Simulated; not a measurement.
A nudged elastic band was laid between two geometries of BH$_{4}$NOSi (8 atoms, charge 0, multiplicity 1).

Level of theory: RKS PBE0-D4/6-31G.

- movable images: 5
- climbing image: yes
- spring: 5.0 eV/Å²
- optimiser: quadratic models (default)
- start path: IDPP
- force threshold: 0.05 eV/Å
- iteration limit: 60
- end points: relaxed

Initial state:

```xyz
8
Properties=species:S:1:pos:R:3
N -0.566 1.594 -0.436
B -0.077 0.392 0.054
O 0.438 -0.064 1.243
Si 0.424 -1.500 0.007
H -0.905 1.696 -1.377
H -0.605 2.426 0.135
H 1.825 -1.992 -0.212
H -0.442 -2.609 0.530
```

Final state:

```xyz
8
Properties=species:S:1:pos:R:3
N -0.568 1.593 -0.436
B -0.076 0.392 0.055
O 0.438 -0.064 1.244
Si 0.426 -1.499 0.008
H -0.610 2.426 0.133
H -0.904 1.694 -1.378
H 1.827 -1.991 -0.211
H -0.441 -2.608 0.530
```

**Question.** Which bonds break or form, and what moves?

**Answer.** No bond is made or broken. The dihedral H6–N1–B2–O3 goes from 0 to -180°. The two ends are copies of one structure, up to a mirror image or an exchange of like atoms.

**Question.** What energy profile does the band end with?

**Answer.** The forces met the threshold. The highest image is number 3 of 0 to 6, 0.67 eV above the ends, which have the same energy within 2 meV. A vibrational analysis at the climbing image gives one clearly imaginary mode, 529i cm⁻¹: a first-order saddle point. Limits of this set-up: no polarisation functions.

```csv
image,path coordinate (Å),energy (eV),dihedral H6–N1–B2–O3 (°)
0,0.00,0.00,0
1,0.56,0.14,22
2,1.12,0.47,53
3,1.68,0.67,95
4,2.24,0.47,131
5,2.81,0.14,159
6,3.37,0.00,-180
```

**Question.** What is the geometry of the highest image?

**Answer.** 
```xyz
8
Properties=species:S:1:pos:R:3
N -0.611 1.633 -0.438
B -0.154 0.420 0.109
O 0.042 -0.193 1.278
Si 0.593 -1.488 -0.073
H -1.566 1.754 -0.735
H 0.011 2.386 -0.682
H 2.014 -1.850 0.287
H -0.237 -2.720 0.199
```

**Question.** What are the harmonic wavenumbers there?

**Answer.** 529i, 270, 282, 361, 460, 469, 585, 608, 668, 933, 947, 1011, 1600, 1667, 2132, 2161, 3654, 3770 cm⁻¹.

Time of the run: 110 s on 1 thread of Arm Neoverse N1, with other jobs on the host, peak memory 0.11 GiB.
